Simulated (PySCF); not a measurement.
## `InChI=1S/C6H3Cl/c1-2-3-4-5-6-7/h1,3,6H`

Molfile (atoms numbered from 1):
```
C6H3Cl
     RDKit          3D

 10  9  0  0  0  0  0  0  0  0999 V2000
    2.6592    1.7287   -0.0669 C   0  0  0  0  0  0  0  0  0  0  0  0
    1.9470    0.7540    0.0688 C   0  0  0  0  0  0  0  0  0  0  0  0
    1.1440   -0.4006    0.2352 C   0  0  0  0  0  0  0  0  0  0  0  0
   -0.1745   -0.4272    0.0497 C   0  0  0  0  0  0  0  0  0  0  0  0
   -1.4285   -0.4724   -0.1219 C   0  0  0  0  0  0  0  0  0  0  0  0
   -2.7362   -0.4882   -0.3086 C   0  0  0  0  0  0  0  0  0  0  0  0
   -3.7005   -1.9000   -0.1030 Cl  0  0  0  0  0  0  0  0  0  0  0  0
    3.2840    2.5942   -0.1885 H   0  0  0  0  0  0  0  0  0  0  0  0
    1.6473   -1.3294    0.5364 H   0  0  0  0  0  0  0  0  0  0  0  0
   -3.3014    0.3988   -0.6086 H   0  0  0  0  0  0  0  0  0  0  0  0
  1  2  3  0
  2  3  1  0
  3  4  2  0
  4  5  2  0
  5  6  2  0
  6  7  1  0
  1  8  1  0
  3  9  1  0
  6 10  1  0
M  END
```

Method: PySCF, TDDFT CAM-B3LYP/def2-TZVPD excited states, vertical, gas phase. Geometry: PBE0-D3(BJ)/def2-SVP.

Question: Give the one- and two-photon strengths of the lowest singlets.

Answer: δ for parallel linear polarisation; σ at the peak of a Lorentzian of half width 0.1 eV, single beam; Ω is circular over linear.
```tsv
state	E (eV)	f	photon λ (nm)	δ (au)	σ (GM)	Ω	main
S1	4.18	0.000	593	<0.1	0.00	–	HOMO−1→LUMO 0.81, HOMO−2→LUMO 0.16
S2	4.30	0.781	576	0.39	0.00	1.01	HOMO→LUMO 0.94
S3	4.67	0.000	531	0.19	0.00	1.50	HOMO→LUMO+1 0.81
S4	4.87	0.000	510	<0.1	0.00	–	HOMO−2→LUMO 0.78, HOMO−1→LUMO 0.15
S5	5.84	0.000	425	5.61	0.07	1.50	HOMO→LUMO+2 0.56, HOMO→LUMO+5 0.11
S6	5.86	0.003	423	3700	46.57	0.67	HOMO−3→LUMO 0.83
```

Among these, the strongest one-photon state is S2, the strongest two-photon state S6, with a dipole change of 0.6 D (relaxed, norm of the difference vector).

Timing: the PySCF run behind this (10 atoms in its input) needed 52 s on one thread of Arm Neoverse V2. The host was shared with other jobs.
